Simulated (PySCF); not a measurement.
Correlation energy of Ac⁺ (actinium, charge +1)

[Rn] 7s2, closed-shell 1S. All numbers are calculated (PySCF 2.14, the spin-free X2C one-electron Hamiltonian (Gaussian nucleus), in cc-pVDZ-X2C). Frozen: [Xe] 4f14 5d10; 10 electrons correlated.

| level | correlation energy (mhartree) |
| --- | --- |
| CCSD | -206.79 |
| (T) | -7.64 |
| CCSD(T) | -214.43 |

Diagnostics: T1 = 0.013, D1 = 0.0412, largest double amplitude 0.075.

Cost of the coupled-cluster step: roughly 5 core-seconds, for 10 correlated electrons.
